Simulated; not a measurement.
Values are calculated unless marked as measured or tabulated.
The nickel ion Ni+, configuration [Ar] 3d9.

Code: a radial shooting solver on a logarithmic mesh with Libxc functionals. Model: Dirac Kohn-Sham, PBE, spin-unpolarised, spherical densities, finite nucleus; open shells fill j = l - 1/2 first; Fermi nuclear charge, rms radius 3.7757 fm.

Energy parts (hartree):
total: -1520.34409
kinetic: 1544.89193
electron-nucleus: -3649.19978
Hartree: 647.31919
exchange-correlation: -63.35543

Orbitals (lengths in bohr, moments of r in powers of bohr; <r^-3> diverges for s and p1/2; r(max) is where P^2 peaks; r(90%) holds 90 % of the orbital's charge):
| orbital | occ. | eigenvalue (hartree) | <r^-3> | r(90%) | <r^4> | r(max) |
|---|---|---|---|---|---|---|
| 1s1/2 | 2 | -301.8408 | - | 0.0966 | 0.00003983 | 0.03540 |
| 2s1/2 | 2 | -36.16171 | - | 0.379 | 0.008720 | 0.2046 |
| 2p1/2 | 2 | -31.55648 | - | 0.349 | 0.006338 | 0.1630 |
| 2p3/2 | 4 | -30.91368 | 607.1 | 0.354 | 0.006664 | 0.1656 |
| 3s1/2 | 2 | -4.19997 | - | 1.12 | 0.6717 | 0.6406 |
| 3p1/2 | 2 | -2.80226 | - | 1.21 | 0.9205 | 0.6437 |
| 3p3/2 | 4 | -2.72241 | 75.92 | 1.22 | 0.9725 | 0.6515 |
| 3d3/2 | 4 | -0.48093 | 6.560 | 1.92 | 7.694 | 0.6374 |
| 3d5/2 | 5 | -0.47281 | 6.398 | 1.94 | 8.017 | 0.6404 |

The highest occupied level is 3d5/2 at -12.866 eV. The electron density at the nucleus is 1.96e+04 e/bohr^3. Summed over all electrons, <r^2> = 20.43 bohr^2, which gives a Langevin (diamagnetic) susceptibility term of -16.2 x 10^-6 cm^3/mol. The density falls to 0.001 e/bohr^3 at r = 3.38 bohr.

Time and hardware: the run behind this took 0.12 s of wall time on one thread (processor not recorded).
